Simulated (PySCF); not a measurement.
Constitutional and geometric isomers with formula C3H8Si2. All species are isolated molecules in the gas phase. One relaxed conformer stands for each flexible species; it need not be the lowest. Strings in code marks are SMILES.

These are ωB97X-D3(BJ)/def2-TZVP // B3LYP-D3(BJ)/def2-TZVP run with PySCF values and carry that method's errors. Excitations are Tamm–Dancoff values on a coarser integration grid. The basis has no diffuse functions, so Rydberg states are missing or too high.

| species | brightest of the four lowest singlets (TDA) (eV) | S1 oscillator strength | S1 excitation (TDA) (eV) |
|---|---|---|---|
| `CC1=C[Si@@H]1[SiH3]` | … | 0.021 | 5.64 |
| `C[SiH2]C=C=[SiH2]` | 5.14 | … | 3.51 |
| `[SiH2]=C=CC[SiH3]` | 5.36 | 0.002 | 4.03 |

Q: Some entries are withheld; supply them.

A: 
- `CC1=C[Si@@H]1[SiH3]`, brightest of the four lowest singlets (TDA) (eV): 6.58
- `C[SiH2]C=C=[SiH2]`, S1 oscillator strength: 0.001
